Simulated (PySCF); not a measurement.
Isomers of C3H9NO2Si3, mass 174.994 u with the commonest isotopes. Computed with PBE0/pcSseg-1 in PySCF (dipole) on a GFN2-xTB geometry, gas phase. One conformer each, none proved a minimum here; rigid rotors.

Task: Order these by radius of gyration √(Σ m r²/M), smallest first.
A. `[NH2:1][C:2](=[O:3])[C@H:4]1[SiH2:5][SiH2:6][SiH2:7][C:8]1=[O:9]` with H–N1–C2–O3 -2° and -178°, N1–C2–C4–Si5 107°, C2–C4–Si5–Si6 68°, C4–Si5–Si6–Si7 17°, Si5–Si6–Si7–C8 7°, Si6–Si7–C8–O9 130°
B. `[O:1]=[C:2]([OH:3])[C:4]#[C:5][SiH2:6][N:7]([SiH3:8])[SiH3:9]` with O1–C2–O3–H 0°, C5–Si6–N7–Si8 -45°
C. `[N:1]#[C:2][C:3]([SiH3:4])([SiH3:5])[SiH2:6][O:7][CH:8]=[O:9]` with C2–C3–Si6–O7 -52°, C3–Si6–O7–C8 -63°, Si6–O7–C8–O9 2°

Result: A (2.090 Å), C (2.235 Å), B (2.944 Å).

Task: Order these by out-of-plane moment Σ m c² = (Ia + Ib − Ic)/2, largest first.
A. `[O:1]=[C:2]([OH:3])[C:4]#[C:5][SiH2:6][N:7]([SiH3:8])[SiH3:9]` with O1–C2–O3–H 0°, C5–Si6–N7–Si8 -45°
B. `[NH2:1][C:2](=[O:3])[C@H:4]1[SiH2:5][SiH2:6][SiH2:7][C:8]1=[O:9]` with H–N1–C2–O3 -2° and -178°, N1–C2–C4–Si5 107°, C2–C4–Si5–Si6 68°, C4–Si5–Si6–Si7 17°, Si5–Si6–Si7–C8 7°, Si6–Si7–C8–O9 130°
C. `[N:1]#[C:2][C:3]([SiH3:4])([SiH3:5])[SiH2:6][O:7][CH:8]=[O:9]` with C2–C3–Si6–O7 -52°, C3–Si6–O7–C8 -63°, Si6–O7–C8–O9 2°

Result: B (176.99 u·Å²), C (159.18 u·Å²), A (68.48 u·Å²).

Task: Order these by rotational constant A, largest first.
A. `[N:1]#[C:2][C:3]([SiH3:4])([SiH3:5])[SiH2:6][O:7][CH:8]=[O:9]` with C2–C3–Si6–O7 -52°, C3–Si6–O7–C8 -63°, Si6–O7–C8–O9 2°
B. `[O:1]=[C:2]([OH:3])[C:4]#[C:5][SiH2:6][N:7]([SiH3:8])[SiH3:9]` with O1–C2–O3–H 0°, C5–Si6–N7–Si8 -45°
C. `[NH2:1][C:2](=[O:3])[C@H:4]1[SiH2:5][SiH2:6][SiH2:7][C:8]1=[O:9]` with H–N1–C2–O3 -2° and -178°, N1–C2–C4–Si5 107°, C2–C4–Si5–Si6 68°, C4–Si5–Si6–Si7 17°, Si5–Si6–Si7–C8 7°, Si6–Si7–C8–O9 130°

Result: B (2091 MHz), A (1372 MHz), C (1183 MHz).

```json
{"SMILES": "O=C(O)C#C[SiH2]N([SiH3])[SiH3]", "point group": "C1", "Ia (u·Å²)": "241.71", "Ib (u·Å²)": "1343.13", "Ic (u·Å²)": "1447.88", "κ": "-0.97", "μa (D)": "1.01", "μb (D)": "0.77", "μc (D)": "1.18"}
{"SMILES": "NC(=O)[C@H]1[SiH2][SiH2][SiH2]C1=O", "point group": "C1", "Ia (u·Å²)": "427.27", "Ib (u·Å²)": "514.24", "Ic (u·Å²)": "587.52", "κ": "-0.24", "μa (D)": "3.89", "μb (D)": "2.54", "μc (D)": "0.03"}
{"SMILES": "N#CC([SiH3])([SiH3])[SiH2]OC=O", "point group": "C1", "Ia (u·Å²)": "368.46", "Ib (u·Å²)": "664.85", "Ic (u·Å²)": "714.95", "κ": "-0.84", "μa (D)": "0.15", "μb (D)": "0.59", "μc (D)": "3.39"}
```

Cost: 3 timed runs behind this (PBE0/pcSseg-1 NMR shielding; inputs of 18 atoms) needed 84 s to 2.5 min of wall time each, on one thread of Arm Neoverse N1 or Intel Xeon at 2.5 GHz. The hosts were shared with other jobs, which can slow a run.
